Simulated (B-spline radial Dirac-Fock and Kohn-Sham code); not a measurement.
**Relativistic shifts of the levels of Hs⁹⁹⁺**

System: hassium as Hs⁹⁹⁺ in the configuration 1s2 2s2 2p5 (predicted ground configuration).

Both columns are ΔSCF binding energies of the configuration average from a radial B-spline solver: non-relativistic Hartree-Fock with a point nucleus, and Dirac-Fock with a finite nucleus and the Coulomb interaction alone, averaged over the two j levels with weights 2j+1.

```
shell  Hartree-Fock (eV)  Dirac-Fock (eV)  shift (eV)  shift (%)
   1s           152372.4         186968.5   +34596.14     +22.70
   2s            35970.9          46516.6   +10545.67     +29.32
   2p            35471.9          39629.0    +4157.12     +11.72
```

Relativity binds 1s, 2s, 2p more strongly, among those listed most of all 2s in relative terms.

Values without a named source are computed, but for edge energies of neutral atoms, which are taken from tables.
